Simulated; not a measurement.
GaH2(NMe2) (C2H8GaN). Charge 0, multiplicity 1. Geometry r2SCAN-D4/def2-SVP; atoms count from 1.

```xyz
12

Ga    0.392   -1.656    0.849
H     0.077   -1.724    2.372
H     0.986   -2.760   -0.073
N     0.015   -0.067    0.035
C     0.240    0.182   -1.372
C    -0.537    1.075    0.728
H    -0.702    0.449   -1.895
H     0.659   -0.708   -1.866
H     0.945    1.023   -1.532
H    -0.695    0.848    1.793
H     0.133    1.957    0.663
H    -1.513    1.382    0.298
```

Question: Estimate the Mulliken populations from the PBE0/def2-TZVP orbitals of the program.

Answer: 
```csv
atom,charge (e)
Ga1,0.21
H2,-0.08
H3,-0.08
N4,-0.20
C5,-0.29
C6,-0.29
H7,0.11
H8,0.14
H9,0.11
H10,0.14
H11,0.11
H12,0.11
```
Mulliken values depend strongly on the basis.

Question: And the Mayer bond orders between heavy atoms (over 0.3)?

Answer: Ga1–N4 1.23 (1.82 Å); N4–C5 0.98 (1.45 Å); N4–C6 0.98 (1.45 Å).
